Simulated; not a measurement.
Program: an electronic-structure code.

Input:

```yaml
crystal:
  periodic: [false, false, false]
  atoms:
    - { symbol: W, position_ang: [0.096665, 0.395924, 0.484921] }
    - { symbol: Cl, position_ang: [0.667322, -0.47086, 2.529761] }
    - { symbol: H, position_ang: [1.499489, -0.096633, -0.277293] }
    - { symbol: Cl, position_ang: [0.05714, 2.479044, -0.472574] }
    - { symbol: H, position_ang: [-1.332405, -0.366232, 0.020333] }
    - { symbol: H, position_ang: [0.235258, -1.223776, 0.067029] }
    - { symbol: H, position_ang: [-0.00217, -0.047467, -1.130876] }
magnetization:
  spin_polarized: true
  initial_magnetization: 1
basis:
  gaussian: { orbitals: def2-SVP }
hamiltonian:
  xc: pbe
neb:
  order_check: false
  images: 7
  f_tol: 0.03
  max_iterations: 8
  initial_path: linear
  final_atoms:
    - { symbol: W, position_ang: [0.05001632, 0.25305531, 0.35417432] }
    - { symbol: Cl, position_ang: [0.57216878, -0.19253417, 2.53090049] }
    - { symbol: H, position_ang: [-0.19258502, -0.9652722, -0.78879083] }
    - { symbol: Cl, position_ang: [0.02227698, 2.47202635, -0.18147135] }
    - { symbol: H, position_ang: [-1.54190613, -0.29675275, 0.13203446] }
    - { symbol: H, position_ang: [1.2760168, -0.87729068, 0.17719751] }
    - { symbol: H, position_ang: [1.03531126, 0.27676815, -1.0027436] }
```

Run as:

```bash
$ dft run input.yaml --threads 1 --pin off --max-ram 2048MiB --backend cpu --events-out ev --progress --plain --runs-dir out
```

Q: What does the program answer?

A: The program refused the input.

```
Error: a molecule whose nuclei and cores have a total charge of 52 cannot have a net charge of 0 together with 1 unpaired electrons
```

Time and hardware: the PBE/def2-SVP path search behind this (7 atoms in its input) lasted 0.03 s of wall time on one thread of Arm Neoverse V2. The host was shared with other jobs. The program was a development build.
